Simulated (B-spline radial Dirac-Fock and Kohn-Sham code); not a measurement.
Bh 6p3/2: cross section and angular parameters

System: the Bh atom, 1s2 2s2 2p6 3s2 3p6 3d10 4s2 4p6 4d10 4f14 5s2 5p6 5d10 5f14 6s2 6p6 6d5 7s2 (predicted ground configuration); threshold 42.37 eV (orbital energy of the model). These are calculated numbers from a radial atomic solver; the model is Dirac-Hartree-Slater photoionisation with a Latter tail; cross sections with all multipoles, angular parameters from the dipole term and its interference with E2.

Input file task.json (cfg lists n, l and occupation; rrms is the nuclear radius in fm):

```json
{"items": [{
  "Z": 107,
  "q": 0,
  "cfg": [[1, 0, 2], [2, 0, 2], [2, 1, 6], [3, 0, 2], [3, 1, 6], [3, 2, 10], [4, 0, 2], [4, 1, 6], [4, 2, 10], [4, 3, 14], [5, 0, 2], [5, 1, 6], [5, 2, 10], [5, 3, 14], [6, 0, 2], [6, 1, 6], [6, 2, 5], [7, 0, 2]],
  "A": 270,
  "rrms": 5.9733,
  "do": "xps",
  "hv": [56.0, 60, 60.2, 127.0, 151.0, 187.0, 286.0, 342.0, 362.0, 373.0, 400, 508.0, 682.0, 739.0, 882.0, 1253.6, 2000, 2540.0, 4200.0, 4450.0, 5630.0, 5850.0, 6000, 6190.0, 8810.0, 9251.7, 10000.0, 10400.0, 12000, 15000]
}]}
```

Run with: `python xray2_run.py task.json out`

For linearly polarised light dσ/dΩ = σ/(4π) [1 + β P₂(cos θ) + (δ + γ cos²θ) sin θ cos φ], with θ from the polarisation vector and φ the angle between the beam and the projection of the electron momentum on the plane normal to the polarisation.

```
hν (eV)  σ (kb)       β       γ       δ
     56    3280   1.874  -0.073   0.009
     60    2640   1.920  -0.033   0.009
   60.2    2610   1.921  -0.030   0.009
    127     283   0.582   0.339  -0.029
    151     197   0.137   0.251  -0.020
    187     135  -0.251   0.107  -0.001
    286    74.8  -0.398  -0.075   0.041
    342    59.8  -0.293  -0.077   0.052
    362    55.8  -0.249  -0.069   0.054
    373    53.8  -0.225  -0.063   0.055
    400    49.4  -0.165  -0.047   0.057
    508    36.9   0.057   0.034   0.057
    682    25.4   0.337   0.162   0.049
    739    22.9   0.411   0.197   0.046
    882    18.1   0.566   0.268   0.037
 1253.6    11.0   0.842   0.364   0.017
   2000    5.41   1.141   0.353  -0.005
   2540    3.66   1.267   0.286  -0.012
   4200    1.53   1.481   0.079  -0.010
   4450    1.37   1.501   0.056  -0.009
   5630   0.885   1.577  -0.018  -0.001
   5850   0.822   1.588  -0.026   0.000
   6000   0.782   1.595  -0.031   0.001
   6190   0.736   1.604  -0.035   0.003
   8810   0.362   1.689  -0.007   0.020
 9251.7       ?       ?       ?       ?
  10000   0.278   1.714   0.047   0.027
  10400   0.256   1.721   0.068   0.029
  12000   0.188   1.744   0.170   0.036
  15000   0.115   1.772   0.406   0.047
```

Task: Give the values at Ga Kα (9251.7 eV).

Result: σ = 0.327 kb, β = 1.699, γ = 0.011, δ = 0.023.
